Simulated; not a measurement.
All-electron atom: Cm in [Rn] 5f7 7s2 7p1 (not the ground configuration). Calculated with a radial shooting solver on a logarithmic mesh with Libxc functionals: scalar-relativistic Kohn-Sham, BLYP, spin-polarised, spherical densities, point nucleus; open shells are filled with parallel spins first (spin-orbit coupling, left out, can overturn this in heavy ions).

X-ray form factor f0, the Fourier transform of the density (f0(0) = 96):

sin(theta)/lambda (1/angstrom),f0 (electrons)
0.05,94.124
0.1,90.116
0.15,85.638
0.2,81.065
0.25,76.508
0.3,72.112
0.4,64.252
0.5,57.769
0.6,52.388
0.8,43.842
1,37.349
1.25,31.097
1.5,26.089
2,18.857

Run time: the calculation behind this took 0.38 s of wall time on one thread (processor not recorded).
